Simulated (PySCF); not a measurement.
BrHg, doublet, at a GFN2-xTB geometry (such geometries of metal compounds can be far from the true shape) (the spin is typed, not shown lowest) (core potentials on Hg).

Here is a job for PySCF.
```python
from pyscf import gto, scf, dft, solvent

mol = gto.M(
    atom='''
Hg   -0.00000000   -0.00000000   -0.91497501
Br    0.00000000    0.00000000    2.09137145
''',
    basis='def2-svp',
    ecp={'Hg': 'def2-svp'},
    spin=1,
    verbose=4,
)

mf = dft.UKS(mol)
mf.xc = 'b3lyp'
mf = mf.PCM()
mf.with_solvent.method = 'IEF-PCM'
mf.with_solvent.eps = 32.613
mf.with_solvent.vdw_scale = 1.4
mf.kernel()
```

Q: Estimate the number of basis functions that B3LYP/def2-SVP, IEF-PCM(methanol) in PySCF returns for this input.

A: 64

Q: Predict the HOMO energy from B3LYP/def2-SVP, IEF-PCM(methanol).

A: -7.00 eV

Q: Predict the <S^2> from B3LYP/def2-SVP, IEF-PCM(methanol).

A: 0.754

Q: Give the total energy at the level B3LYP/def2-SVP, IEF-PCM(methanol).

A: -2727.4266 Eh

Q: What is the computed Mulliken (on the basis functions themselves) charges in atom order (B3LYP/def2-SVP, IEF-PCM(methanol))?

A: Hg1 0.29, Br2 -0.29

These values belong to the state on which the SCF converged, which isn't shown to be the lowest.

Q: Roughly what does it cost on one core?

A: roughly 11 core-seconds.
